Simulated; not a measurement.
Species: the einsteinium ion Es56+. Configuration: [Kr] 4d7. Method: scalar-relativistic Kohn-Sham, r2SCAN, spin-polarised, spherical densities, finite nucleus; open shells are filled with parallel spins first (spin-orbit coupling, left out, can overturn this in heavy ions); meta-GGA in the generalised Kohn-Sham scheme; Fermi nuclear charge, rms radius 5.85 fm (estimated from 0.836 A^(1/3) + 0.57 fm); computed with a radial shooting solver on a logarithmic mesh with Libxc functionals. Some entries of the table are withheld. Estimate them.

| orbital | occ. | eigenvalue (hartree) | <1/r> (bohr^-1) | r(max) (bohr) |
|---|---|---|---|---|
| 1s up | 1 | -5223.990 | 140.8 | 0.007063 |
| 1s down | 1 | -5223.990 | 140.8 | 0.007063 |
| 2s up | 1 | -1096.235 | 33.28 | 0.04295 |
| 2s down | 1 | -1095.975 | 33.29 | 0.04295 |
| 2p up | 3 | -906.4875 | 26.57 | 0.03756 |
| 2p down | 3 | -906.2611 | 26.57 | 0.03755 |
| 3s up | 1 | -363.1845 | 12.30 | 0.1217 |
| 3s down | 1 | -363.1241 | 12.30 | 0.1217 |
| 3p up | 3 | -310.8426 | 10.45 | 0.1261 |
| 3p down | 3 | -310.7656 | 10.45 | 0.1261 |
| 3d up | 5 | -271.3630 | 9.586 | 0.1034 |
| 3d down | 5 | -271.1778 | 9.584 | 0.1035 |
| 4s up | 1 | -164.8841 | 5.791 | 0.2609 |
| 4s down | 1 | -164.3306 | 5.789 | 0.2609 |
| 4p up | 3 | -146.0500 | 5.107 | 0.2778 |
| 4p down | 3 | -145.5114 | 5.101 | 0.2779 |
| 4d up | 5 | -130.2768 | 4.718 | (1) |
| 4d down | 2 | -129.7285 | 4.715 | (2) |
| 5s up | 0 | -92.45895 | 3.291 | 0.4711 |
| 5s down | 0 | -92.15148 | 3.284 | 0.4720 |
| 5p up | 0 | -84.05146 | 2.968 | 0.5034 |
| 5p down | 0 | -83.77133 | 2.960 | 0.5045 |

Answer. 
(1) 4d up r(max) (bohr): 0.2740
(2) 4d down r(max) (bohr): 0.2740

The calculation behind this took 0.25 s on one thread (processor not recorded).
